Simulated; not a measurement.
Polarisabilities and homonuclear dispersion coefficients (atomic units). Level of theory: scalar-relativistic Kohn-Sham, LDA (Slater exchange, Perdew-Wang correlation), spin-polarised, spherical densities, finite nucleus; Fermi nuclear charge, rms radius of each element as measured or else 0.836 A^(1/3) + 0.57 fm (a radial shooting solver on a logarithmic mesh with Libxc functionals). Response by self-consistent Sternheimer equations with the Hartree and adiabatic LDA kernel, the relativistic mass of each level held fixed and spin-orbit coupling left out. For heavy and open-shell atoms this level of theory can miss by tens of per cent. "Uncoupled" leaves out the induced potential. Quadrupole and octupole values are given only where no p, d or f shell is open.

species,configuration,alpha1 (bohr^3),"alpha1, uncoupled",alpha2 (bohr^5),alpha3 (bohr^7),C6,C8,recommended alpha1
Cd,[Kr] 4d10 5s2,44.67,84.80,404.7,6853,395.8,19540,46 +/- 2
In+,[Kr] 4d10 5s2,22.77,43.79,119.2,1192,155.4,4657,-
Sn2+,[Kr] 4d10 5s2,14.37,27.32,52.74,377.5,80.64,1745,-
Sb3+,[Kr] 4d10 5s2,10.01,18.75,28.14,156.8,47.80,808.2,-
Te4+,[Kr] 4d10 5s2,7.401,13.65,16.76,76.31,30.71,424.9,-
I5+,[Kr] 4d10 5s2,5.690,10.35,10.73,41.29,20.85,243.2,-
Xe6+,[Kr] 4d10 5s2,4.502,8.082,7.238,24.13,14.74,148.0,-
Cs7+,[Kr] 4d10 5s2,3.640,6.460,5.079,14.98,10.75,94.43,-
Ba8+,[Kr] 4d10 5s2,2.995,5.259,3.675,9.783,8.040,62.52,-

Recommended values: Schwerdtfeger and Nagle, table of static dipole polarisabilities (2023 update), measured or computed.

Timing: 9 timed runs behind this took 0.85 to 3.8 s of wall time each (median 0.88 s), on one thread (processor not recorded).
